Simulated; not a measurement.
Computed with an electronic-structure code on PBE0-D4/def2-TZVP structures; ΔE is electronic, products minus reactants. CCSD(T)/CBS adds triple-zeta CCSD(T) − MP2 to the extrapolated MP2 energy (def2 sets, frozen cores). Functionals use def2-TZVPP. B3LYP here is the variant with VWN-RPA as its local correlation; programs differ in this. For Se outer-core shells are correlated without core-valence functions, which leaves a few kJ/mol of doubt a bond. Scalar relativity is left out up to krypton. One conformer a species, not always the lowest.

Reaction (formal exchange of groups at the Se–Si bond): `C[SiH](C)[SeH]` + `CO[SiH](F)Cl` → `CO[Si](F)(Cl)[SeH]` + `C[SiH2]C`

```json
{"level": "PBE-D4", "ΔE (kJ/mol)": "11.7", "difference from CCSD(T)/CBS": "-4.4"}
{"level": "r2SCAN-D4", "ΔE (kJ/mol)": "13.0", "difference from CCSD(T)/CBS": "-3.1"}
{"level": "B3LYP-D4", "ΔE (kJ/mol)": "13.4", "difference from CCSD(T)/CBS": "-2.7"}
{"level": "ωB97X-V", "ΔE (kJ/mol)": "14.1", "difference from CCSD(T)/CBS": "-2.0"}
{"level": "ωB97M-V", "ΔE (kJ/mol)": "14.0", "difference from CCSD(T)/CBS": "-2.1"}
{"level": "HF/def2-TZVPP", "ΔE (kJ/mol)": "20.5", "difference from CCSD(T)/CBS": "4.4"}
{"level": "MP2/def2-TZVPP", "ΔE (kJ/mol)": "17.1", "difference from CCSD(T)/CBS": "1.0"}
{"level": "HF/def2-QZVPP", "ΔE (kJ/mol)": "20.8", "difference from CCSD(T)/CBS": "4.7"}
{"level": "SCS-MP2/def2-QZVPP", "ΔE (kJ/mol)": "17.8", "difference from CCSD(T)/CBS": "1.7"}
{"level": "MP2/CBS(def2)", "ΔE (kJ/mol)": "17.4", "difference from CCSD(T)/CBS": "1.3"}
{"level": "CCSD(T)/CBS", "ΔE (kJ/mol)": "16.1", "difference from CCSD(T)/CBS": "0"}
```

Largest T1 diagnostic among the species: 0.011.

In def2-TZVPP, CCSD(T) changes the Hartree–Fock value by −4.7 kJ/mol (the triples alone add −0.9 kJ/mol) and MP2 changes it by −3.4 kJ/mol.

CCSD(T)/CBS has its own doubt, a few kJ/mol and more with outer-core shells, so smaller differences from it don't rank the levels.

Wall times of runs on species here (9 to 12 atoms): PBE-D4/def2-TZVPP single point (4 runs), 1.1 to 4.5 s each on 2 to 4 threads, plus one NVIDIA H100 GPU for one of the runs; PBE0-D4/def2-TZVP vibrational analysis (3 runs), 58 s to 3 min each on 2 to 4 threads. They ran on various AMD EPYC, Arm Neoverse and Intel Xeon processors (where recorded). Some hosts and some GPUs were shared, and the program was a development build.
